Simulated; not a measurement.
`[SiH3]C1O[SiH2]1` and `O=CC1([SiH3])O[SiH2]1` differ in one atom or group.

PBE0-D4/def2-TZVP geometries, multiplicity 1. Each molecule was computed in one conformer, which needn't be the lowest.

| property | `[SiH3]C1O[SiH2]1` |
| --- | --- |
| HOMO energy (ωB97M-V/def2-TZVPP) / eV | -9.88 |
| HOMO–LUMO gap (PBE/def2-TZVPP) / eV | 4.86 |
| HOMO–LUMO gap (B3LYP/def2-TZVPP) / eV | 6.51 |
| size of the dipole moment (PBE/def2-TZVPP) / D | 1.73 |
| size of the dipole moment (B3LYP/def2-TZVPP) / D | 1.95 |
| HOMO energy (PBE/def2-TZVPP) / eV | -6.42 |

Problem. What does the change do to each property? (An estimate is asked.)

Solution. The calculation gave: 
| property | `O=CC1([SiH3])O[SiH2]1` | shift |
| --- | --- | --- |
| HOMO energy (ωB97M-V/def2-TZVPP) / eV | -9.87 | 0.01 |
| HOMO–LUMO gap (PBE/def2-TZVPP) / eV | 3.53 | -1.33 |
| HOMO–LUMO gap (B3LYP/def2-TZVPP) / eV | 5.56 | -0.95 |
| size of the dipole moment (PBE/def2-TZVPP) / D | 3.21 | 1.48 |
| size of the dipole moment (B3LYP/def2-TZVPP) / D | 3.43 | 1.48 |
| HOMO energy (PBE/def2-TZVPP) / eV | -5.96 | 0.46 |

With PBE0 the HOMO rises by 0.17 eV and the LUMO falls by 0.77 eV, so the gap narrows by about 0.94 eV. PBE moves the HOMO by 0.46 eV and ωB97M-V by 0.01 eV. Dipoles are sizes alone; their direction can turn.

B3LYP here is the variant with VWN-RPA as its local correlation; programs differ in this.

Positive LUMOs are unbound, so they and the gaps depend on the basis.

Wall-clock times of runs on species here (10 to 12 atoms): PBE0-D4/def2-TZVPP single point (2 runs), 3.2 to 5.5 s each on 2 to 4 threads; B97M-V/def2-TZVPP single point, 8.5 s on 2 threads; PBE0-D4/def2-TZVP relaxation (2 runs), 22 to 76 s each on 2 to 4 threads; PBE0-D4/def2-TZVP vibrational analysis, 2.2 min on 2 threads. They ran on AMD EPYC 7B13 or Arm Neoverse V1. The hosts were shared with other jobs. The program was a development build.
